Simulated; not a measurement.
`CC(C)(C)[O][Ge][Cl]` + `BO[SiH2]S` → `BO[SiH2]SC` + `CC(C)[O][Ge][Cl]`  (substitution at a C–C bond)

Computed with an electronic-structure code on PBE0-D4/def2-TZVP structures; ΔE is electronic, products minus reactants. CCSD(T)/CBS adds triple-zeta CCSD(T) − MP2 to the extrapolated MP2 energy (def2 sets, frozen cores). DFT in def2-TZVPP. B3LYP here is the variant with VWN-RPA as its local correlation; programs differ in this. For Ge outer-core shells are correlated without core-valence functions, which leaves a few kJ/mol of doubt a bond. Scalar relativity is left out up to krypton. One conformer a species, not always the lowest.

```tsv
species	B3LYP energy (Eh)
`CC(C)(C)[O][Ge][Cl]`	-2770.52496
`BO[SiH2]S`	-790.97859
`BO[SiH2]SC`	-830.30282
`CC(C)[O][Ge][Cl]`	-2731.19302
```

Task: Work out ΔE.

Result: ΔE = (-830.30282) + (-2731.19302) − (-2770.52496) − (-790.97859) = 0.00771 Eh = +20.2 kJ/mol. CCSD(T)/CBS gives +29.8 kJ/mol.

Largest T1 diagnostic among the species: 0.014.

In def2-TZVPP, CCSD(T) changes the Hartree–Fock value by +7.5 kJ/mol (the triples alone add +0.2 kJ/mol) and MP2 changes it by +8.2 kJ/mol. From PBE to PBE0 (25 % exact exchange), in def2-TZVPP and without D4, ΔE moves by +3.4 kJ/mol.

Wall-clock times of runs on species here: PBE0-D4/def2-TZVP vibrational analysis (2 runs), 2.3 to 2.5 min each. They ran on 2 to 4 threads of AMD EPYC 7R13 or Intel Xeon Platinum 8175M, plus one NVIDIA H100 GPU for one of the runs. Shared hosts and GPUs; development build.
